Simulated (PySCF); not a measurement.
C5H12GaN, SMILES C=[CH][Ga]([CH3])[N](C)C, GFN2-xTB optimised geometry.

```
19

Ga     0.19     0.39     0.00
C      2.23     0.39     0.00
H      2.63     0.04    -0.96
H      2.63    -0.26     0.78
H      2.61     1.40     0.17
C     -0.92     2.09     0.00
C     -2.10     2.23    -0.59
H     -0.47     2.97     0.46
H     -2.63     3.17    -0.61
H     -2.59     1.40    -1.09
N     -0.68    -1.25     0.00
C     -2.09    -1.44     0.24
C      0.02    -2.50    -0.23
H     -2.59    -1.88    -0.63
H     -2.26    -2.11     1.09
H     -2.56    -0.48     0.47
H     -0.09    -3.17     0.63
H     -0.38    -3.02    -1.11
H      1.08    -2.29    -0.39
```

Density from PBE0/def2-SVP (PySCF 2.14.0) at that geometry.

Minimum of the electron density along straight lines between bonded atoms, close to the bond critical point (lines longer than 1.1 times the sum of covalent radii, or with two minima, are not listed):

```csv
bond,length / Å,ρ at the minimum / e bohr⁻³,∇²ρ there / e bohr⁻⁵,position (fraction from the first atom)
Ga1–C2,2.041,0.102,0.12,0.47
C2–H3,1.093,0.267,-0.94,0.62
C2–H4,1.093,0.268,-0.94,0.62
C2–H5,1.093,0.268,-0.95,0.62
Ga1–C6,2.029,0.104,0.14,0.47
C6–C7,1.328,0.341,-0.91,0.49
C6–H8,1.092,0.273,-1.00,0.63
C7–H9,1.084,0.280,-1.06,0.63
C7–H10,1.082,0.282,-1.07,0.63
Ga1–N11,1.853,0.122,0.54,0.47
N11–C12,1.450,0.270,-0.76,0.61
N11–C13,1.450,0.271,-0.76,0.60
C12–H14,1.099,0.273,-0.99,0.62
C12–H15,1.098,0.274,-0.99,0.62
C12–H16,1.092,0.279,-1.04,0.63
C13–H17,1.098,0.274,-0.99,0.62
C13–H18,1.099,0.274,-0.99,0.62
C13–H19,1.093,0.277,-1.03,0.63
```
